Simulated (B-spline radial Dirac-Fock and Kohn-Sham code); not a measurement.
Relativistic shifts of the levels of U⁶⁰⁺

System: the U⁶⁰⁺ ion, configuration [Ar] 3d10 4s2 4p2.

Both columns are ΔSCF binding energies of the configuration average from a B-spline atomic structure program: non-relativistic Hartree-Fock with a point nucleus, and Dirac-Fock with a finite nucleus and the Coulomb interaction alone, averaged over the two j levels with weights 2j+1.

```tsv
shell	Hartree-Fock (eV)	Dirac-Fock (eV)	shift (eV)	shift (%)
1s	104644.5	120010.8	+15366.30	+14.68
2s	21186.9	25484.7	+4297.81	+20.29
2p	20599.8	22121.6	+1521.83	+7.39
3s	7816.5	9004.4	+1187.96	+15.20
3p	7539.6	8029.0	+489.38	+6.49
3d	7045.5	7068.6	+23.11	+0.33
4s	3937.5	4373.7	+436.24	+11.08
4p	3822.1	4015.6	+193.58	+5.06
```

Relativity binds 1s, 2s, 2p, 3s, 3p, 3d, 4s, 4p more strongly, among those listed most of all 2s in relative terms.

Values without a named source are computed, but for edge energies of neutral atoms, which are taken from tables.
